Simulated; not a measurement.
Ds, configuration [Rn] 5f14 6d7 7s1 7p2 (a chosen configuration; the ground configuration is not known).

Calculated with a radial shooting solver on a logarithmic mesh with Libxc functionals: scalar-relativistic Kohn-Sham, LDA (Slater exchange, Perdew-Wang correlation), spin-unpolarised, spherical densities, finite nucleus; Fermi nuclear charge, rms radius 6.05 fm (estimated from 0.836 A^(1/3) + 0.57 fm).

Energy parts (eV):
part                       energy
total                 -1215062.86
kinetic                1582345.94
electron-nucleus      -3215193.94
Hartree                 435147.99
exchange-correlation    -17362.86

Orbitals (lengths in bohr, moments of r in powers of bohr; r(90%) holds 90 % of the orbital's charge):
orbital  occ.  eigenvalue (eV)  r(90%)   <1/r>       <r^4>
1s          2        -182794.9  0.0193   178.3   7.004e-08
2s          2        -36879.83  0.0674   42.13   8.636e-06
2p          6        -28090.81  0.0700   30.60  0.00001010
3s          2        -9832.929   0.164   15.09   0.0003066
3p          6        -7481.565   0.180   11.96   0.0004424
3d         10        -5993.999   0.171   10.80   0.0003551
4s          2        -2777.392   0.339   6.605    0.005751
4p          6        -2015.802   0.381   5.421    0.009158
4d         10        -1449.855   0.402   4.856     0.01114
4f         14        -915.8402   0.396   4.502     0.01027
5s          2        -707.6568   0.660   3.125     0.08437
5p          6        -454.8502   0.767   2.570      0.1528
5d         10        -250.6786   0.885   2.188      0.2676
5f         14         -63.7128    1.14   1.731      0.7442
6s          2        -126.3289    1.37   1.399       1.563
6p          6         -60.4859    1.74   1.076       4.058
6d          7         -11.9287    2.71  0.7196       24.21
7s          1         -12.5181    3.57  0.5173       71.01
7p          2          -3.2065    5.90  0.3208       522.8

The highest occupied level is 7p at -3.206 eV. The electron density at the nucleus is 3.346e+07 e/bohr^3 (large components only).

The calculation behind this needed 0.21 s of wall time on one thread (processor not recorded).
